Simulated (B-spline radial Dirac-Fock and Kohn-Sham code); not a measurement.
## Auger decay of the M4 hole in Pa

System: the Pa atom, 1s2 2s2 2p6 3s2 3p6 3d10 4s2 4p6 4d10 4f14 5s2 5p6 5d10 5f2 6s2 6p6 6d1 7s2.

Input of the calculation (task.json; shells as n, l, electrons):

```json
{"items": [{
  "Z": 91,
  "q": 0,
  "cfg": [[1, 0, 2], [2, 0, 2], [2, 1, 6], [3, 0, 2], [3, 1, 6], [3, 2, 10], [4, 0, 2], [4, 1, 6], [4, 2, 10], [4, 3, 14], [5, 0, 2], [5, 1, 6], [5, 2, 10], [5, 3, 2], [6, 0, 2], [6, 1, 6], [6, 2, 1], [7, 0, 2]],
  "A": 231,
  "rrms": 5.6995,
  "do": ["binding", "quiet", "decay"],
  "holes": ["K", "L1", "L2", "L3", "M1", "M2", "M3", "M4", "M5", "N1", "N2", "N3", "N4", "N5", "N6", "N7"]
}]}
```

Run with: `python xray_run.py task.json out`

Level of theory: independent-particle radiative and Coulomb Auger rates from relativistic LDA hole-state orbitals, with Dirac-Fock energies; a radial B-spline solver. Kinetic energies are configuration averages from the vacuum level; the two-hole energies are estimated from single-hole states.

| transition | kinetic energy (eV) | width (meV) | share (%) |
| --- | --- | --- | --- |
| M4-M5O4 | 42.93 | 183 | 5.3 |
| M4-N1N4 | 1427.3 | 103 | 3.0 |
| M4-N2N4 | 1594.1 | 92.6 | 2.7 |
| M4-N3N4 | 1807.7 | 178 | 5.1 |
| M4-N1N6 | 1809.8 | 58.0 | 1.7 |
| M4-N2N6 | 1973.7 | 42.4 | 1.2 |
| M4-N4N4 | 2067.9 | 167 | 4.8 |
| M4-N4N5 | 2107.6 | 326 | 9.4 |
| M4-N4N6 | 2454.4 | 205 | 5.9 |
| M4-N4N7 | 2461.1 | 241 | 7.0 |
| M4-N5N6 | 2491.6 | 242 | 7.0 |
| M4-N4O4 | 2735.6 | 52.0 | 1.5 |
| M4-N4O5 | 2742.9 | 59.4 | 1.7 |
| M4-N6N6 | 2835.5 | 238 | 6.9 |
| M4-N6N7 | 2844.5 | 683 | 19.7 |
| M4-N6O5 | 3127.1 | 41.8 | 1.2 |

The listed channels hold 84 % of the non-radiative rate. Summed by principal shells, of 3.46 eV in all: MNN 78.1 %, MNO 13.2 %, MMO 6.8 %, MNP 0.7 %, MOO 0.7 %, MMP 0.3 %.
